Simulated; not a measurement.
**Gd(CH3)3 in a box, plane waves**

DFT PBE+U, spin-orbit coupling, plane waves, PAW, molecule in a box. The geometry was relaxed with Gaussian bases (BP86; Gd lcecp-1-SVP with ECP53, C def2-SVP, H def2-SVP).

```yaml
crystal:
  lattice:
    - [14.11, 0.0, 0.0]
    - [0.0, 14.43, 0.0]
    - [0.0, 0.0, 10.88]
  atoms:
    - { symbol: Gd, position: [0.46942736, 0.50380735, 0.58617371], spin: 7.0, spin_axis: [0.0, 0.0, 1.0] }
    - { symbol: C, position: [0.62389936, 0.50353084, 0.49602298] }
    - { symbol: H, position: [0.62535932, 0.54954123, 0.41360294] }
    - { symbol: H, position: [0.68142027, 0.52868191, 0.55825827] }
    - { symbol: H, position: [0.64509213, 0.43304505, 0.46411857] }
    - { symbol: C, position: [0.39243657, 0.63475606, 0.49602298] }
    - { symbol: H, position: [0.35095677, 0.61298753, 0.41360294] }
    - { symbol: H, position: [0.34140043, 0.67089051, 0.55825827] }
    - { symbol: H, position: [0.44426719, 0.68794525, 0.46411857] }
    - { symbol: C, position: [0.39194614, 0.37313583, 0.49602298] }
    - { symbol: H, position: [0.43196598, 0.34889397, 0.41360294] }
    - { symbol: H, position: [0.38546067, 0.31185031, 0.55825827] }
    - { symbol: H, position: [0.31892275, 0.39043243, 0.46411857] }
basis:
  ecutwfc: 420
  ecutrho_ratio: 4
kpoints:
  mp_grid: { grid: [1, 1, 1] }
hamiltonian:
  xc: pbe
  hubbard: { sites: [{ species: Gd, l: f, u_eff: 5.0 }] }
scf:
  occupations: { method: gaussian, width: 0.01 }
output:
  forces: true
  eigenvalues: true
  populations: true
  hubbard: { sites: [{ species: Gd, l: f }] }
magnetization:
  noncollinear: true
  spin_orbit: true
```

Command:
```sh
dft run input.yaml --threads 2 --pin off --max-ram 5120MiB --backend cpu --events-out ev --progress --plain --runs-dir out
```
It took 2.5 min on 2 threads of Arm Neoverse V1, on a shared host, peak memory 3.6 GiB.

Q: How does the SCF go?

A: 
```
SCF iter   1: F=—  HF=-10249.078329 eV  |F-HF|=—  |Δ(HF+E_count)|=         —  Δρ=6.58e-2
preconditioner: auto → Resta (q_TF=auto, 1.392 Å⁻¹)  ε∞=1.1  [insulator: Δε(μ)=6.326 eV  Ē_g=10.298 eV  σ=0.010 eV  W_gap=1.00  n_
spin=Noncollinear: Resta preconditioning applied to the charge; magnetization (m_x, m_y, m_z) channels mix plain (no charge-respon
SCF iter   2: F=—  HF=-10232.966998 eV  |F-HF|=—  |Δ(HF+E_count)|=    1.61e1  Δρ=1.41e-2
SCF iter   3: F=—  HF=-10234.918247 eV  |F-HF|=—  |Δ(HF+E_count)|=    1.95e0  Δρ=8.30e-3
...
SCF iter  10: F=—  HF=-10238.363834 eV  |F-HF|=—  |Δ(HF+E_count)|=   1.52e-4  Δρ=8.98e-5
SCF iter  11: F=—  HF=-10238.363786 eV  |F-HF|=—  |Δ(HF+E_count)|=   4.76e-5  Δρ=8.83e-6
SCF iter  12: F=—  HF=-10238.363803 eV  |F-HF|=—  |Δ(HF+E_count)|=   1.65e-5  Δρ=9.18e-6
SCF iter  13: F=—  HF=-10238.363803 eV  |F-HF|=—  |Δ(HF+E_count)|=   3.30e-7  Δρ=1.98e-6
SCF iter  14: F=-10238.363803 eV  HF=-10238.363803 eV  |F-HF|=6.01e-9  |Δ(HF+E_count)|=   1.79e-7  Δρ=1.21e-6
```

Q: Which levels lie next to the highest filled one (eV, counted from it)?

A: Filled: -3.48, -3.47, -3.41, -3.37, -0.59, -0.53, -0.21, -0.15, -0.08, 0.00. Empty: 2.54, 2.87, 3.52, 3.60, 3.75, 3.78, 3.79, 3.86.

Q: How is the f shell of Gd1 filled?

A: Natural occupations, full = 1; spinor: 0.00, 0.00, 0.00, 0.00, 0.01, 0.01, 0.01, 1.00, 1.00, 1.00, 1.00, 1.00, 1.00, 1.00; in all 7.03 e. Spin moment (0.00, 0.00, 6.92) μB, orbital moment (0.00, 0.00, 0.03) μB.

Q: What forces are left at this geometry, relaxed with Gaussian bases (eV/Å)?

A: 
```
Gd   0.00  0.00 -0.29
C    0.16  0.00 -0.10
H   -0.01 -0.20  0.29
H   -0.28 -0.12 -0.21
H   -0.10  0.32  0.12
C   -0.08  0.14 -0.10
H    0.18  0.09  0.29
H    0.25 -0.18 -0.21
H   -0.22 -0.25  0.12
C   -0.08 -0.14 -0.10
H   -0.17  0.11  0.29
H    0.04  0.31 -0.21
H    0.33 -0.07  0.12
```

The open shells may stand above their lowest state.

The forces come from the other functional as well as from the basis.

A frequency check found unstable modes (3, the lowest at -53 cm⁻¹), so the relaxed geometry is probably a saddle point. An lcecp potential fixes the number of 4f electrons, so in runs with it no electron can move into or out of that shell.
